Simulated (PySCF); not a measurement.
Computed vibrations of Gd(NCS)3

Gd(NCS)3 (singlet in the valence; each metal's 4f electrons, 7 of them, lie in its core potential, out of spins and levels). PySCF 2.14.0, RKS PBE, Gd lcecp-1-SVP with ECP53, N def2-SVP, C def2-SVP, S def2-SVP; non-relativistic Hamiltonian with scalar-relativistic core potentials where named; density fitting; no spin-orbit coupling. Central differences of gradients.

```xyz
10

Gd    0.0000    0.0000    0.0000
N     2.2153    0.0000    0.0000
C     3.4347    0.0000    0.0000
S     5.0222    0.0000    0.0000
N    -1.1077    1.9185    0.0000
C    -1.7173    2.9745    0.0000
S    -2.5111    4.3494    0.0000
N    -1.1077   -1.9185    0.0000
C    -1.7174   -2.9745    0.0000
S    -2.5111   -4.3493    0.0000
```

Run from Python with OMP_NUM_THREADS=4. Where DIIS fails, smearing, a level shift and second-order steps follow.
It took 84 s on 4 threads of Arm Neoverse V2 (shared host).

What are the harmonic wavenumbers and infrared intensities?

Modes are labelled in D3h; negative numbers are unstable modes, those under 60 cm⁻¹ near the noise; a finer grid moves soft modes by up to 10 cm⁻¹.
| cm⁻¹ | km/mol | symmetry |
| --- | --- | --- |
| -11 | – | a2'' |
| 20 | 0.2 | e' |
| 20 | 0.2 | e' |
| 75 | 0.0 | a2' |
| 81 | 0.0 | e'' |
| 81 | 0.0 | e'' |
| 91 | 45.0 | a2'' |
| 122 | 2.7 | e' |
| 122 | 2.7 | e' |
| 248 | 0.0 | a1' |
| 283 | 188.2 | e' |
| 283 | 188.2 | e' |
| 492 | 0.0 | a2' |
| 492 | 10.3 | e' |
| 492 | 10.3 | e' |
| 502 | 0.0 | e'' |
| 502 | 0.0 | e'' |
| 504 | 20.6 | a2'' |
| 950 | 53.6 | e' |
| 950 | 53.6 | e' |
| 954 | 0.0 | a1' |
| 2006 | 2857.1 | e' |
| 2006 | 2857.1 | e' |
| 2044 | 0.0 | a1' |

Is this a minimum?

Yes, within the noise of the softest modes. 

An lcecp potential fixes the number of 4f electrons, so in runs with it no electron can move into or out of that shell.
